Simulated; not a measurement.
Reactions of CH2BClOS (`OB(Cl)C=S`).

Isolated molecules relaxed with PBE0-D4/def2-TZVP; ΔE leaves out vibrations. CBS: MP2 limit from def2 TZ/QZ plus the TZ coupled-cluster correction, frozen cores. This one scheme is used for every species, atoms too. Functionals use def2-TZVPP. No spin–orbit coupling; open shells (•) take unrestricted orbitals. Spin–orbit coupling would lower the free atoms: a little for B, C, Cl, O, S. Elements past krypton have def2 core potentials. For In outer-core shells are correlated without core-valence functions, so the limit isn't a true one: a few kJ/mol of doubt a bond, and 10 to 20 or more in all where bonds break to atoms. One conformer a species, not always the lowest.

```csv
reaction,CCSD(T)/CBS(def2) (kJ/mol)
`OB(Cl)C=S` + H₂ → `OBC=S` + HCl,79
`OB(Cl)C=S` + H₂ → `OBCl` + `C=S`,?
`OB(Cl)C=S` + `[NH2][InH2]` → `S=C[NH][InH2]` + `OBCl`,-25
`OB(Cl)C=S` + NH₃ → `NB(O)Cl` + `C=S`,?
`OB(Cl)C=S` + CH₃OH → `COB(O)Cl` + `C=S`,-106
`OB(Cl)C=S` + `BS` → `BSB(O)Cl` + `C=S`,-17
`OB(Cl)C=S` → B• + C• + Cl• + 2 H• + O• + S•,2788
`OB(Cl)C=S` + `C[SiH](O)Cl` → `C[SiH](Cl)OC=S` + `OBCl`,?
`OB(Cl)C=S` + `O[SiH3]` → `OB(Cl)O[SiH3]` + `C=S`,-106
`OB(Cl)C=S` + H₂S → `S=CB(S)Cl` + H₂O,68
```

(1) Fill in the missing values. (Estimate.)

Largest T1 diagnostic: 0.018, for `S=C[NH][InH2]`.

## Answers

(1) The calculation gave: `OB(Cl)C=S` + H₂ → `OBCl` + `C=S`: -1.3 kJ/mol; `OB(Cl)C=S` + NH₃ → `NB(O)Cl` + `C=S`: -85.0 kJ/mol; `OB(Cl)C=S` + `C[SiH](O)Cl` → `C[SiH](Cl)OC=S` + `OBCl`: +50.0 kJ/mol.

Wall-clock times of runs on species here (2 to 11 atoms): PBE0-D4/def2-TZVPP single point (21 runs), 0.05 to 4.5 s each; PBE0-D4/def2-TZVP vibrational analysis (19 runs), 0.15 s to 2.6 min each. They ran on 2 to 4 threads of various AMD EPYC, Arm Neoverse and Intel Xeon processors (where recorded). Some hosts were shared, and the program was a development build.
